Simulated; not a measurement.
Task: Successive ionisation energies (eV) of one element, from differences of total energies of ions in their ground configurations, starting at charge 0: 9.460, 17.414, 26.073, 39.900, 50.541, 75.048, 87.717, 131.14, 151.00, 171.45, 192.47, 214.01. All-electron calculation, Dirac Kohn-Sham, PBE, spin-unpolarised, spherical densities, finite nucleus; open shells fill j = l - 1/2 first; Fermi nuclear charge, rms radius 5.5391 fm. Program: a radial shooting solver on a logarithmic mesh with Libxc functionals. Which element is it?

Result: Astatine (Z = 85). The first species listed is At in [Hg] 6p5, the last At11+ in [Xe] 4f14 5d6.

Time and hardware: 13 timed runs behind this took 0.16 to 3.6 s of wall time each (median 0.18 s), on one thread (processor not recorded).
